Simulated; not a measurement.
The numbers below are computed, except where a source is named.
Cn, 112 electrons, occupied as [Rn] 5f14 6d10 7s2 (a chosen configuration; the ground configuration is not known). Level of theory: Dirac Kohn-Sham, revPBE, spin-unpolarised, spherical densities, finite nucleus; Fermi nuclear charge, rms radius 6.07 fm (estimated from 0.836 A^(1/3) + 0.57 fm) (a radial shooting solver on a logarithmic mesh with Libxc functionals).

Radial electron density D(r) = 4 pi r^2 rho(r):

r (bohr),D(r) (e/bohr)
0.0005249,37.46
0.0007287,53.68
0.001004,74.36
0.001382,100.1
0.001918,130.7
0.002642,161.9
0.003638,188.5
0.005051,203.4
0.006956,199.9
0.009656,182.0
0.0133,169.7
0.01831,184.5
0.02542,218.5
0.03501,222.6
0.0486,192.0
0.06692,203.4
0.09216,230.5
0.1279,177.9
0.1762,168.1
0.2426,168.3
0.3368,89.01
0.4638,74.84
0.6439,59.85
0.8867,32.34
1.221,18.22
1.695,9.470
2.334,4.053
3.215,1.176
4.463,0.1847
6.146,0.01461
8.532,0.0003578

D(r) has 5 maxima, at r = 0.00556, 0.0308, 0.0893, 0.212, 0.487 bohr, and minima at 0.0134, 0.0539, 0.154, 0.415 bohr, inside which lie 2.25, 10.52, 30.34, 63.63 electrons.

Run time: the calculation behind this needed 0.31 s on one thread of Arm Neoverse N1. The host was shared, so the time is rough.
